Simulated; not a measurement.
Species: C4H11N (charge 0, singlet). SMILES: CC(C)CN

Atoms: C1, C2, C3, C4, N5, H6, H7, H8, H9, H10, H11, H12, H13, H14, H15, H16. Bonds: C1-C2, C1-H6, C1-H7, C1-H8, C2-C3, C2-C4, C2-H9, C3-H10, C3-H11, C3-H12, C4-N5, C4-H13, C4-H14, N5-H15, N5-H16.

Optimised bond lengths (Å) and angles (degrees) at several levels: HF/def2-TZVP with the program; SVWN5/def2-TZVP with the program; PBE/def2-TZVP with the program; r2SCAN/def2-TZVP with the program; B3LYP-D3(BJ)/def2-TZVP with the program.

| coordinate | HF/def2-TZVP | SVWN5/def2-TZVP | PBE/def2-TZVP | r2SCAN/def2-TZVP | B3LYP-D3(BJ)/def2-TZVP |
|---|---|---|---|---|---|
| C1-C2 | 1.527 | 1.508 | 1.531 | 1.525 | 1.527 |
| C1-H6 | 1.081 | 1.102 | 1.098 | 1.091 | 1.089 |
| C1-H7 | 1.087 | 1.106 | 1.103 | 1.096 | 1.094 |
| C1-H8 | 1.085 | 1.102 | 1.100 | 1.093 | 1.092 |
| C2-C3 | 1.528 | 1.508 | 1.531 | 1.525 | 1.528 |
| C2-C4 | 1.529 | 1.513 | 1.535 | 1.528 | 1.530 |
| C2-H9 | 1.090 | 1.111 | 1.108 | 1.101 | 1.098 |
| C4-N5 | 1.454 | 1.443 | 1.469 | 1.464 | 1.464 |
| C2-C1-H6 | 111.3 | 110.4 | 110.8 | 111.0 | 110.9 |
| C2-C1-H7 | 110.6 | 109.8 | 110.4 | 110.2 | 110.3 |
| C2-C1-H8 | 110.8 | 111.8 | 111.3 | 111.1 | 111.1 |
| H6-C1-H7 | 107.9 | 107.8 | 107.9 | 107.9 | 107.9 |
| H6-C1-H8 | 108.5 | 109.2 | 108.8 | 108.8 | 108.8 |
